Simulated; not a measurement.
Reading a saddle point

A first-order saddle point of SiAsNH8, singlet, PBE0-D4/def2-TZVP, with one imaginary mode of 284i cm⁻¹:

```tsv
atom	x (Å)	y (Å)	z (Å)
Si1	-0.7699	-0.6606	0.9158
N2	0.9920	-0.1780	0.5625
H3	-1.6011	0.5115	1.2314
H4	-1.2629	-1.6583	-0.0464
H5	-0.5082	-1.3793	2.2054
H6	0.7532	0.3423	-0.3807
As7	-0.8094	0.9244	-1.7826
H8	1.3994	0.4462	1.2573
H9	1.6190	-0.9688	0.4210
H10	-0.0552	2.2469	-1.6375
H11	0.2430	0.3736	-2.7463
```

Basis: def2-TZVPP and def2-QZVPP; cores frozen in the correlated methods. Filled d shells of the heavier atoms are correlated. The def2 sets are not built for correlating such inner shells, so the correlated values are less sure here. Extrapolation: Hartree–Fock as exp(−7.88 √X), correlation as X^−2.97.

Task: Which contacts change along the imaginary mode, and what lies on either side? (Judge from chemistry; the calculation decides.)

Result: By the calculation: The step is SiNH₅ ([NH2][SiH3]) + AsH₃ → SiAsH₅ ([SiH3][AsH2]) + NH₃, with the molecules in contact on both sides. Shortening one way: Si1–As7, N2–H6; lengthening the same way: Si1–N2, H6–As7.
| pair | one side (Å) | saddle (Å) | other side (Å) |
| --- | --- | --- | --- |
| Si1–As7 | 4.15 | 3.13 | 2.37 |
| N2–H6 | 2.81 | 1.10 | 1.01 |
| Si1–N2 | 1.72 | 1.86 | 3.09 |
| H6–As7 | 1.52 | 2.18 | 3.51 |

Task: Which side is lower, and how far does the saddle lie above each? (An estimate is asked for; the value comes from the calculation.)

Result: The calculation gives: The side with Si1–N2, H6–As7 short is lower by 3.8 kJ/mol; the saddle lies 141.7 kJ/mol above it and 137.9 kJ/mol above the other (CCSD(T) at an estimated basis limit (MP2 extrapolated from triple and quadruple zeta, plus CCSD(T) − MP2 in triple zeta); electronic energies).

The T1 diagnostic stays at or below 0.013. The start structure is not quite a true minimum (one mode of 30i cm⁻¹).

Labels in which every atom is bracketed show which atoms are joined, not bond orders.

For scale, one of the runs: CCSD(T)/def2-TZVPP, 233 basis functions, launched by `dft run in.yaml --threads 4 --pin off --events-out ev --progress --plain --max-ram 9574MiB`. Hardware: 4 CPU threads of an Arm Neoverse V2, shared host. Wall time 110 s; peak host memory 4 GiB.
